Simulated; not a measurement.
## Nudged elastic band run: Si$_{40}$GeH$_{20}$

The input (input.yaml):

```yaml
crystal:
  lattice:
    - [7.67918, 0.0, 0.0]
    - [0.0, 15.358359, 0.0]
    - [0.0, 0.0, 17.2555]
  atoms:
    - { symbol: H, position: [0.409392, 0.0, 0.0579525] }
    - { symbol: H, position: [0.090608, 0.0, 0.0579525] }
    - { symbol: H, position: [0.909392, 0.0, 0.0579525] }
    - { symbol: H, position: [0.590608, 0.0, 0.0579525] }
    - { symbol: H, position: [0.409392, 0.25, 0.0579525] }
    - { symbol: H, position: [0.090608, 0.25, 0.0579525] }
    - { symbol: H, position: [0.909392, 0.25, 0.0579525] }
    - { symbol: H, position: [0.590608, 0.25, 0.0579525] }
    - { symbol: H, position: [0.409392, 0.5, 0.0579525] }
    - { symbol: H, position: [0.090608, 0.5, 0.0579525] }
    - { symbol: H, position: [0.909392, 0.5, 0.0579525] }
    - { symbol: H, position: [0.590608, 0.5, 0.0579525] }
    - { symbol: H, position: [0.409392, 0.75, 0.0579525] }
    - { symbol: H, position: [0.090608, 0.75, 0.0579525] }
    - { symbol: H, position: [0.909392, 0.75, 0.0579525] }
    - { symbol: H, position: [0.590608, 0.75, 0.0579525] }
    - { symbol: Si, position: [0.25, 0.0, 0.1081105] }
    - { symbol: Si, position: [0.75, 0.0, 0.1081105] }
    - { symbol: Si, position: [0.25, 0.25, 0.1081105] }
    - { symbol: Si, position: [0.75, 0.25, 0.1081105] }
    - { symbol: Si, position: [0.25, 0.5, 0.1081105] }
    - { symbol: Si, position: [0.75, 0.5, 0.1081105] }
    - { symbol: Si, position: [0.25, 0.75, 0.1081105] }
    - { symbol: Si, position: [0.75, 0.75, 0.1081105] }
    - { symbol: Si, position: [0.2500219, 0.12519691, 0.18176259] }
    - { symbol: Si, position: [0.7505363, 0.12500435, 0.18302217] }
    - { symbol: Si, position: [0.24988048, 0.37479822, 0.18953063] }
    - { symbol: Si, position: [0.75007132, 0.37456268, 0.18972814] }
    - { symbol: Si, position: [0.24976196, 0.62523853, 0.18247552] }
    - { symbol: Si, position: [0.7500472, 0.62520067, 0.18235535] }
    - { symbol: Si, position: [0.25002844, 0.87464467, 0.1897539] }
    - { symbol: Si, position: [0.75010293, 0.87488977, 0.18966685] }
    - { symbol: Si, position: [0.00185493, 0.12061992, 0.25781535] }
    - { symbol: Si, position: [0.49881742, 0.12003694, 0.25713657] }
    - { symbol: Si, position: [0.0003703, 0.37607098, 0.27101412] }
    - { symbol: Si, position: [0.4995602, 0.37603417, 0.27076293] }
    - { symbol: Si, position: [-0.00019554, 0.62046587, 0.25785658] }
    - { symbol: Si, position: [0.49997262, 0.62056426, 0.25753794] }
    - { symbol: Si, position: [4.127e-05, 0.87740516, 0.27106532] }
    - { symbol: Si, position: [0.50009002, 0.87727506, 0.27096698] }
    - { symbol: Si, position: [0.00596182, 0.0063973, 0.34703583] }
    - { symbol: Si, position: [0.49447013, 0.00625985, 0.34679576] }
    - { symbol: Si, position: [0.00182248, 0.24377142, 0.34280622] }
    - { symbol: Si, position: [0.49739132, 0.24314301, 0.34145376] }
    - { symbol: Si, position: [-0.00126759, 0.50522944, 0.34641731] }
    - { symbol: Si, position: [0.50085859, 0.50534241, 0.34596839] }
    - { symbol: Si, position: [-0.00103235, 0.74519139, 0.34332662] }
    - { symbol: Si, position: [0.5007105, 0.74506468, 0.34303169] }
    - { symbol: Si, position: [0.25050141, 0.02849761, 0.42991082] }
    - { symbol: Si, position: [0.74995527, 0.03321719, 0.42049397] }
    - { symbol: Si, position: [0.24980519, 0.17669789, 0.39417806] }
    - { symbol: Si, position: [0.74940718, 0.17734448, 0.38692685] }
    - { symbol: Si, position: [0.25011952, 0.5325273, 0.4226196] }
    - { symbol: Si, position: [0.7493872, 0.53040626, 0.42519857] }
    - { symbol: Si, position: [0.24987885, 0.67649117, 0.38622401] }
    - { symbol: Si, position: [0.74973839, 0.67481122, 0.38725644] }
    - { symbol: Ge, position: [0.35463925, 0.30468282, 0.54075109] }
    - { symbol: H, position: [0.2451734, 0.2301163, 0.4986335] }
    - { symbol: H, position: [0.54103178, 0.26965506, 0.54674871] }
    - { symbol: H, position: [0.33769455, 0.38767315, 0.49096021] }
    - { symbol: H, position: [0.26787353, 0.31529973, 0.62048139] }
basis:
  ecutwfc: 420.0
kpoints:
  mp_grid: { grid: [2, 1, 1] }
hamiltonian:
  xc: pbe
  dispersion: d3bj
  pseudopotentials: { kind: paw, paw: { folder: soft_1 } }
scf:
  occupations: { method: fermi_dirac, width: 0.02 }
  lower_state_search: "off"
neb:
  images: 7
  f_tol: 0.05
  initial_path: idpp
  max_iterations: 25
  spring: { min: 2.0, max: 10.0 }
  constraints:
    - { sites: [0, 1, 2, 3, 4, 5, 6, 7, 8, 9, 10, 11, 12, 13, 14, 15, 16, 17, 18, 19, 20, 21, 22, 23] }
  final_atoms:
    - { symbol: H, position: [0.40939201, 0.0, 0.05795254] }
    - { symbol: H, position: [0.09060797, 0.0, 0.05795254] }
    - { symbol: H, position: [0.90939198, 0.0, 0.05795254] }
    - { symbol: H, position: [0.59060795, 0.0, 0.05795254] }
    - { symbol: H, position: [0.40939201, 0.25, 0.05795254] }
    - { symbol: H, position: [0.09060797, 0.25, 0.05795254] }
    - { symbol: H, position: [0.90939198, 0.25, 0.05795254] }
    - { symbol: H, position: [0.59060795, 0.25, 0.05795254] }
    - { symbol: H, position: [0.40939201, 0.50000001, 0.05795254] }
    - { symbol: H, position: [0.09060797, 0.50000001, 0.05795254] }
    - { symbol: H, position: [0.90939198, 0.50000001, 0.05795254] }
    - { symbol: H, position: [0.59060795, 0.50000001, 0.05795254] }
    - { symbol: H, position: [0.40939201, 0.75000001, 0.05795254] }
    - { symbol: H, position: [0.09060797, 0.75000001, 0.05795254] }
    - { symbol: H, position: [0.90939198, 0.75000001, 0.05795254] }
    - { symbol: H, position: [0.59060795, 0.75000001, 0.05795254] }
    - { symbol: Si, position: [0.24999999, 0.0, 0.10811046] }
    - { symbol: Si, position: [0.74999997, 0.0, 0.10811046] }
    - { symbol: Si, position: [0.24999999, 0.25, 0.10811046] }
    - { symbol: Si, position: [0.74999997, 0.25, 0.10811046] }
    - { symbol: Si, position: [0.24999999, 0.50000001, 0.10811046] }
    - { symbol: Si, position: [0.74999997, 0.50000001, 0.10811046] }
    - { symbol: Si, position: [0.24999999, 0.75000001, 0.10811046] }
    - { symbol: Si, position: [0.74999997, 0.75000001, 0.10811046] }
    - { symbol: Si, position: [0.24628737, 0.12509765, 0.18212861] }
    - { symbol: Si, position: [0.74766572, 0.12494154, 0.18280189] }
    - { symbol: Si, position: [0.25220569, 0.37461747, 0.18834221] }
    - { symbol: Si, position: [0.75387273, 0.37462341, 0.18835611] }
    - { symbol: Si, position: [0.25150383, 0.62506504, 0.18438274] }
    - { symbol: Si, position: [0.74446371, 0.62494808, 0.184629] }
    - { symbol: Si, position: [0.25093828, 0.87575153, 0.18950888] }
    - { symbol: Si, position: [0.74947426, 0.87533372, 0.18840679] }
    - { symbol: Si, position: [-0.00195431, 0.12603294, 0.25807762] }
    - { symbol: Si, position: [0.49445494, 0.12355686, 0.2582331] }
    - { symbol: Si, position: [0.00390454, 0.37272584, 0.26954075] }
    - { symbol: Si, position: [0.50345949, 0.37594566, 0.26836979] }
    - { symbol: Si, position: [-0.00209044, 0.62622958, 0.25662233] }
    - { symbol: Si, position: [0.49678096, 0.6230881, 0.26472493] }
    - { symbol: Si, position: [-0.00109495, 0.88064393, 0.26870809] }
    - { symbol: Si, position: [0.50160274, 0.87903661, 0.27025482] }
    - { symbol: Si, position: [-0.02050023, 0.00780753, 0.34634548] }
    - { symbol: Si, position: [0.5207212, 0.00728883, 0.34718269] }
    - { symbol: Si, position: [0.00724839, 0.24285141, 0.34372489] }
    - { symbol: Si, position: [0.52478323, 0.24431208, 0.33796173] }
    - { symbol: Si, position: [0.00270991, 0.50573632, 0.33652176] }
    - { symbol: Si, position: [0.50253966, 0.50046269, 0.34821673] }
    - { symbol: Si, position: [-0.00437069, 0.75003935, 0.33939982] }
    - { symbol: Si, position: [0.50587038, 0.74915184, 0.34417474] }
    - { symbol: Si, position: [0.25050776, 0.06057511, 0.38522507] }
    - { symbol: Si, position: [0.75133308, 0.03967587, 0.43669084] }
    - { symbol: Si, position: [0.21747224, 0.20299191, 0.4391507] }
    - { symbol: Si, position: [0.76019637, 0.1976716, 0.41396573] }
    - { symbol: Si, position: [0.23113451, 0.54745703, 0.41465697] }
    - { symbol: Si, position: [0.76241315, 0.54298138, 0.41034709] }
    - { symbol: Si, position: [0.24690768, 0.6971654, 0.39307155] }
    - { symbol: Si, position: [0.75491161, 0.6974766, 0.40275151] }
    - { symbol: Ge, position: [0.40423359, 0.44907585, 0.48610739] }
    - { symbol: H, position: [0.39332319, 0.25644083, 0.41321117] }
    - { symbol: H, position: [0.7483903, 0.24579979, 0.48975623] }
    - { symbol: H, position: [0.78727865, 0.5124763, 0.49176341] }
    - { symbol: H, position: [0.49300477, 0.52881568, 0.53024756] }
  order_check: true
```

Run as:

```bash
$ dft run input.yaml --threads 4 --pin off --max-ram 10240MiB --backend cpu --events-out ev --progress --plain --runs-dir out
```

Output, in part (warnings, iteration lines):

```
WARN: dispersion: an atom stands within reach of a switch of its C6 between two reference coordination numbers of its element: through that C6 alone, e_disp changes by 0.025 eV or more while the distances to its neighbours run over a stretch of 0.05 Å that contains this geometry (sites counted from …
NEB end point (image 0): max|allowed force component| = 1.503e-2 eV/Å (the criterion of neb.relax_end_points is 1.000e-2)
NEB end point (image 8): max|allowed force component| = 2.744e-2 eV/Å (the criterion of neb.relax_end_points is 1.000e-2)
NEB iter   1: max|band force component| = 3.111e0 eV/Å  barrier→ = 3.9608 eV  barrier← = 4.8554 eV  Δτ_max = 0.2000 Å  (127 SCF iters)
NEB iter   2: max|band force component| = 2.549e0 eV/Å  barrier→ = 2.1154 eV  barrier← = 3.0100 eV  Δτ_max = 0.2000 Å  (88 SCF iters)
NEB iter   3: max|band force component| = 3.910e0 eV/Å  barrier→ = 1.4161 eV  barrier← = 2.3107 eV  Δτ_max = 0.1038 Å  (84 SCF iters)
NEB iter   4: max|band force component| = 2.180e0 eV/Å  barrier→ = 1.0164 eV  barrier← = 1.9109 eV  Δτ_max = 0.2000 Å  (80 SCF iters)
[... lines left out ...]
Error: NEB band did not converge after 25 iterations: max|band force component| = 7.22e-1 eV/Å (threshold 5.0e-2); raise `neb.max_iterations` in a new run, which can start from the last band evaluated (`neb.initial_path`, with `crystal.atoms` and `neb.final_atoms` set to its first and last images), …
```

The run ended unconverged. The band didn't meet its force threshold, so its energies are provisional: the largest band force was still 0.72 eV/Å, and over the last iterations the top moved between 0.18 and 0.32 eV. Neighbouring images lie up to 3.3 Å apart, so the band is torn or far too coarse. Inner images lie below an end point, which means an intermediate or an end that isn't the lowest structure nearby. Limits of this set-up: coarse k mesh, thin slab, slab without dipole correction, a typed lattice constant that wasn't relaxed here.

Final band (atoms are numbered from 1 in the order of the input):

| image | path coordinate (Å) | energy (eV) | Si44–Si51 (Å) | Ge57–H58 (Å) | Ge57–H59 (Å) |
| --- | --- | --- | --- | --- | --- |
| 0 | 0.00 | 0.000 | 2.34 | 1.60 | 1.53 |
| 1 | 1.82 | 0.032 | 2.33 | 1.56 | 1.54 |
| 2 | 3.11 | 0.084 | 2.31 | 1.54 | 1.54 |
| 3 | 3.86 | 0.179 | 2.32 | 1.55 | 1.55 |
| 4 | 4.61 | 0.113 | 2.34 | 1.53 | 1.54 |
| 5 | 5.65 | 0.066 | 2.37 | 1.54 | 1.61 |
| 6 | 7.03 | 0.011 | 2.36 | 2.29 | 1.99 |
| 7 | 9.55 | -1.331 | 2.34 | 2.78 | 3.18 |
| 8 | 12.85 | -0.895 | 3.00 | 3.22 | 4.09 |

The run took 53 min on 4 threads of Arm Neoverse V1 (shared host), peak memory 8 GiB.
